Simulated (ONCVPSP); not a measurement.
Plane-wave convergence, ONCV potential for beryllium

Be, optimised norm-conserving Vanderbilt (ONCV), made with ONCVPSP 4.0.1 (PBE, scalar-relativistic). Core [He], reference 2s2. Waves: 2s: rc 1.95 bohr, ncon 4, nbas 7, qcut 3.5 1/bohr, 3 projectors, debl 2.1 Ha; p scattering state at 0.23 Ha: rc 1.60 bohr, ncon 3, nbas 6, qcut 5.9 1/bohr, 3 projectors, debl 2.4 Ha; d scattering state at 0.25 Ha: rc 1.65 bohr, ncon 3, nbas 6, qcut 5.5 1/bohr, 2 projectors, debl 1.7 Ha. Local part: polynomial inside 1.00 bohr (lpopt 5, dvloc0 0 Ha). Core correction: Teter function, parameters optimised by the program.

In the p channel the program set the typed energies aside and used 0.050, 2.450, 4.850 Ha.

**Question.** For each optimised wave give the share of its norm inside rc, the residual kinetic energy above qcut (Ha) and the cutoffs (Ha) for errors of 10, 1, 0.1 and 0.01 mHa per electron.

**Answer.**

```csv
wave,norm inside rc,residual KE,10 mHa,1 mHa,0.1 mHa,0.01 mHa
2s,0.318,4.5e-04,2.4,5.3,14.6,29.7
s projector 2,0.137,8.0e-03,5.9,9.7,31.1,39.6
s projector 3,0.137,1.1e-01,9.2,19.6,50.1,62.2
p projector 1,0.336,3.3e-05,7.3,11.9,15.6,37.0
p projector 2,0.140,6.9e-04,12.1,16.8,31.4,58.1
p projector 3,0.127,4.7e-03,15.3,20.9,36.6,63.5
d projector 1,0.013,6.8e-07,1.2,2.8,5.8,10.2
d projector 2,0.189,8.7e-05,5.6,10.8,14.9,24.7
```

The occupied waves need 5.3 Ha and 15 Ha for 1 and 0.1 mHa. The cutoffs count occupied waves only; projector 3 of the p channel, the hardest unoccupied one, needs 21 Ha at the loose tolerance.

The ONCVPSP run behind this took 2.8 s of wall time on one thread (processor not recorded).
